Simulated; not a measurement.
`C=C1[NH][AlH][CH2]O1` → Al• + 3 C• + 6 H• + N• + O•  (atomization)

Calculated with an electronic-structure code (gas phase, PBE0-D4/def2-TZVP geometries, no zero-point term in ΔE). CBS: MP2 limit from def2 TZ/QZ plus the TZ coupled-cluster correction, frozen cores. This one scheme is used for every species, atoms too. DFT in def2-TZVPP. HSE06 is defined as in plane-wave codes. Open shells (•) are unrestricted, without spin–orbit coupling. Spin–orbit coupling would lower the free atoms: a little for Al, C, O.

`C=C1[NH][AlH][CH2]O1`:

Z-matrix (Å, degrees):
```
C
Al 1 1.961
O 1 1.435 2 103.0
H 1 1.096 2 115.6 3 -117.4
H 1 1.096 2 115.6 3 117.3
N 2 1.776 1 90.0 3 0.0
H 2 1.575 1 141.2 3 -180.0
C 3 1.361 1 119.3 2 -0.0
H 6 1.006 2 134.2 1 180.0
C 8 1.338 3 119.3 1 -180.0
H 10 1.079 8 120.1 3 -0.0
H 10 1.080 8 120.5 3 180.0
```

(1) What is ΔE at CCSD(T)/CBS? (An estimate is asked.)

(2) What do these levels give: r2SCAN-D4, HSE06-D4, B2PLYP, r2SCAN0, HSE06, CAM-B3LYP, MP2/def2-SVP, CCSD/def2-SVP, SCS-MP2/def2-TZVPP, CCSD(T)/def2-TZVPP, HF/def2-QZVPP, HF/CBS(def2)? (Best estimate.)

Largest T1 diagnostic among the species: 0.018.

Results:

(1) Computed: +1123.6 kcal/mol.

(2) The calculation gave: r2SCAN-D4 1131.6, HSE06-D4 1134.9, B2PLYP 1114.4, r2SCAN0 1106.9, HSE06 1129.9, CAM-B3LYP 1128.1, MP2/def2-SVP 1082.6, CCSD/def2-SVP 1048.4, SCS-MP2/def2-TZVPP 1108.5, CCSD(T)/def2-TZVPP 1091.3, HF/def2-QZVPP 788.3, HF/CBS(def2) 788.5 kcal/mol.

In def2-TZVPP, CCSD(T) changes the Hartree–Fock value by +304.9 kcal/mol (the triples alone add +21.0 kcal/mol) and MP2 changes it by +331.2 kcal/mol; breaking electron pairs costs correlation energy, which Hartree–Fock lacks. At CCSD(T), def2-SVP lies −60.7 kcal/mol from the extrapolated value and def2-TZVPP −32.4 kcal/mol: correlation converges slowly with the basis, and small sets miss more of it in the bonded molecule than in its fragments.

For atomizations the MP2-based limit and the directly extrapolated one differ by several kJ/mol either way, and by 10 to 25 for some Ge, Se and Sn compounds, so smaller differences from it don't rank the levels.

Wall times of runs on species here (12 atoms): PBE0-D4/def2-TZVPP single point, 4.2 s; r2SCAN-D4/def2-TZVPP single point, 6.5 s; CCSD(T)/def2-SVP single point, 9.5 s; PBE0-D4/def2-TZVP relaxation, 51 s; PBE0-D4/def2-TZVP vibrational analysis, 4 min; CCSD(T)/def2-TZVPP single point, 4.9 min. They ran on 4 threads of Arm Neoverse V2. The hosts were shared, and the program was a development build.
